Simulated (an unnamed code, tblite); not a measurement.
Removing and adding an electron: TiCp2(OMe) (C11H13OTi). Total charge 0; doublet. Geometry: r2SCAN-D4/def2-SVP. The unnamed code, gas phase; energy differences of separate SCF runs; the oxidised species is a singlet (the triplet lies 1.28 eV higher at PBE0-D4/def2-TZVP); the reduced species is a singlet (the triplet lies 0.16 eV higher at PBE0-D4/def2-TZVP).

```xyz
26

Ti   -0.0846   -0.0672    0.0767
C     0.7073    1.2910   -1.7282
C     1.6857    0.2949   -1.4933
C     2.2017    0.4783   -0.1819
C     1.5517    1.6117    0.3794
C     0.6068    2.1004   -0.5643
H     0.0944    1.3871   -2.6255
H     1.9575   -0.5094   -2.1784
H     2.9779   -0.1216    0.2949
H     1.7332    2.0248    1.3710
H    -0.0506    2.9607   -0.4324
C    -1.5629   -1.2506    1.4893
C    -1.8818    0.1267    1.6193
C    -0.7766    0.7682    2.2453
C     0.2241   -0.2051    2.4785
C    -0.2513   -1.4561    1.9949
H    -2.1790   -2.0015    0.9969
H    -2.8131    0.6039    1.3114
H    -0.7042    1.8315    2.4777
H     1.2039   -0.0244    2.9225
H     0.2843   -2.4057    2.0309
O    -0.8684   -1.1005   -1.2100
C    -0.9836   -1.4933   -2.5279
H    -0.2470   -0.9915   -3.1919
H    -1.9932   -1.2665   -2.9232
H    -0.8319   -2.5857   -2.6315
```

The xTB rows come from tblite. Single mean-field runs in def2-TZVP are fitted with def2-universal-jkfit. No other spin state of charge 0 was run. At PBE0-D4/def2-TZVP a triplet of charge -1 lies 0.30 eV below the restricted singlet, each at its own geometry.

```csv
level,−HOMO (eV),vertical IE (eV),−LUMO (eV),vertical EA (eV),HOMO–LUMO gap (eV),IE − EA (eV),remarks
GFN1-xTB,–,11.85,–,6.73,–,5.11,–
GFN2-xTB,–,10.63,–,5.35,–,5.28,–
PBE0-D4/def2-TZVP,5.19,6.34,0.85,-0.26,4.34,6.61,"HOMO above zero (-1 singlet), restricted singlet, untested (-1 singlet)"
```

**Question.** Estimate the rows for PBE-D4/def2-TZVP, BLYP-D4/def2-TZVP.

**Answer.** 
```
            level  −HOMO (eV)  vertical IE (eV)  −LUMO (eV)  vertical EA (eV)  HOMO–LUMO gap (eV)  IE − EA (eV)                                                                  remarks
 PBE-D4/def2-TZVP        3.42              6.01        2.01             -0.08                1.40          6.09  HOMO above zero (-1 singlet), restricted singlet, untested (-1 singlet)
BLYP-D4/def2-TZVP        3.28              5.93        1.97             -0.10                1.31          6.04  HOMO above zero (-1 singlet), restricted singlet, untested (-1 singlet)
```

Relaxing the oxidised species (r2SCAN-D4/def2-SVP) changes its energy by -0.04 eV at PBE-D4/def2-TZVP, so the adiabatic ionisation energy to this nearest minimum is 5.96 eV. At PBE0-D4/def2-TZVP it is 6.26 eV.     A HOMO above zero means that the electron is unbound at that level or that self-interaction error raises the level; the energy of removing that electron tells which. HOMO and LUMO are the levels of the spin that leaves or enters (xTB has no such levels and no spin-polarisation term). Other spin states of the ions may lie lower, which would lower the ionisation energy or raise the affinity. Raw xTB energy differences between charge states are shifted by several eV; the methods need an empirical correction for them. Sets without diffuse functions give affinities that are too small. A negative affinity means that the extra electron isn't bound; its size then hangs on the basis.

Wall-clock times with 26 atoms in the input: BLYP-D4/def2-TZVP single point in the unnamed code (3 runs), 6 to 8.5 s each on one NVIDIA H100 GPU, with 2 threads; PBE-D4/def2-TZVP single point in the unnamed code (4 runs), 5.5 to 10 s each on one NVIDIA H100 GPU, with 2 threads; PBE0-D4/def2-TZVP single point in the unnamed code (3 runs), 7 to 12 s each on one NVIDIA H100 GPU, with 2 threads. They ran on 2 threads of AMD EPYC 7R13, plus one NVIDIA H100 GPU. Each time covers all that its run computed. The hosts and some GPUs were shared, and the unnamed code was a development build.
